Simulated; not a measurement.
Task: Species: Ts+. Configuration: [Rn] 5f14 6d10 7s2 7p(up 2, down 2) (spins set by hand, not the high-spin state). Calculated with a radial shooting solver on a logarithmic mesh with Libxc functionals: scalar-relativistic Kohn-Sham, r2SCAN, spin-polarised, spherical densities, finite nucleus; meta-GGA in the generalised Kohn-Sham scheme; Fermi nuclear charge, rms radius 6.13 fm (estimated from 0.836 A^(1/3) + 0.57 fm). Some entries of the table are withheld. Estimate them.

| orbital | occ. | eigenvalue (Ry) | <r^2> (bohr^2) |
|---|---|---|---|
| 1s | 2 | -15985.74 | 0.0001192 |
| 2s | 2 | -3335.157 | 0.001722 |
| 2p | 6 | -2417.590 | 0.001900 |
| 3s | 2 | -906.5735 | 0.01133 |
| 3p | 6 | (1) | 0.01422 |
| 3d | 10 | -528.6579 | 0.01229 |
| 4s | 2 | (2) | 0.05055 |
| 4p | 6 | -188.1873 | (3) |
| 4d | 10 | (4) | 0.07165 |
| 4f | 14 | -91.39659 | 0.06411 |
| 5s | 2 | -73.63737 | 0.1930 |
| 5p | 6 | -47.31225 | 0.2645 |
| 5d | 10 | -28.28725 | 0.3346 |
| 6s | 2 | -15.95120 | 0.7564 |
| 5f | 14 | -11.06845 | 0.4508 |
| 6p | 6 | -8.35242 | 1.177 |
| 6d | 10 | (5) | 2.057 |
| 7s | 2 | -2.45617 | 3.881 |
| 7p | 4 | -0.99821 | 8.039 |

Result: 
(1) 3p eigenvalue (Ry): -662.9532
(2) 4s eigenvalue (Ry): -266.9345
(3) 4p <r^2> (bohr^2): 0.06614
(4) 4d eigenvalue (Ry): -137.0125
(5) 6d eigenvalue (Ry): -2.96731

Run time: the calculation behind this took 0.25 s of wall time on one thread (processor not recorded).
